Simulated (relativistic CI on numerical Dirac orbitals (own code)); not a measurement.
**Sensitivity of the levels of Sg²¹⁺ to α and to the nuclear radius**

Computed by Dirac-Coulomb-Breit CI, KLI orbitals optimised for each configuration, derivatives by finite differences, unscaled Slater integrals, QED left out (own radial code, finite nucleus).

Configuration list (outside the closed core [Xe] 4f14 5d10): 5f5 6s2, 5f3 6s2 6p 7s, 5f3 6s2 7s2, 5f5 7s2. The list is cut by size and lacks configurations that can hold low levels.

With x = (α/α₀)² − 1 an excitation energy changes as ω = ω₀ + qx; K = 2q/ω₀ is the relative enhancement. Terms are leading LS components, so labels can repeat. The field-shift factor is F = δν/δ⟨r²⟩ for the transition from the lowest level.

Lowest level 5f5 6s2 4G°_5/2.

| Level | ω₀ (cm⁻¹) | q (cm⁻¹) | K | F (GHz/fm²) |
| --- | --- | --- | --- | --- |
| 5f5 6s2 6H°_7/2 | 23998.2 | 29920 | 2.49 | 19.6 |
| 5f5 6s2 6H°_5/2 | 30157.5 | 26450 | 1.75 | 18.4 |
| 5f5 6s2 6F°_3/2 | 32594.9 | 27940 | 1.71 | 19.6 |
| 5f5 6s2 6F°_1/2 | 36571.5 | 32070 | 1.75 | 22.4 |
| 5f5 6s2 6H°_9/2 | 38827.8 | 39370 | 2.03 | 26.7 |
| 5f5 6s2 2L°_15/2 | 45354.6 | 25710 | 1.13 | 20 |
| 5f5 6s2 6H°_11/2 | 46393.6 | 36920 | 1.59 | 26.3 |
| 5f5 6s2 6F°_7/2 | 47553.9 | 40400 | 1.7 | 28.3 |
| 5f5 6s2 4I°_13/2 | 50171.2 | 33540 | 1.34 | 24.9 |
| 5f5 6s2 6F°_9/2 | 57406.2 | 40080 | 1.4 | 29.3 |
| 5f5 6s2 6F°_5/2 | 62909.9 | 48110 | 1.53 | 34.4 |
| 5f5 6s2 4G°_11/2 | 66117.0 | 45330 | 1.37 | 33.3 |
| 5f5 6s2 4I°_9/2 | 68304.3 | 49550 | 1.45 | 35.9 |

At this charge energies of transitions that change n are usually good to better than 1 %, and those within a shell (Δn = 0) to a few per cent. Terms inside the open d or f shell come out 10 to 20 % too wide with unscaled integrals.
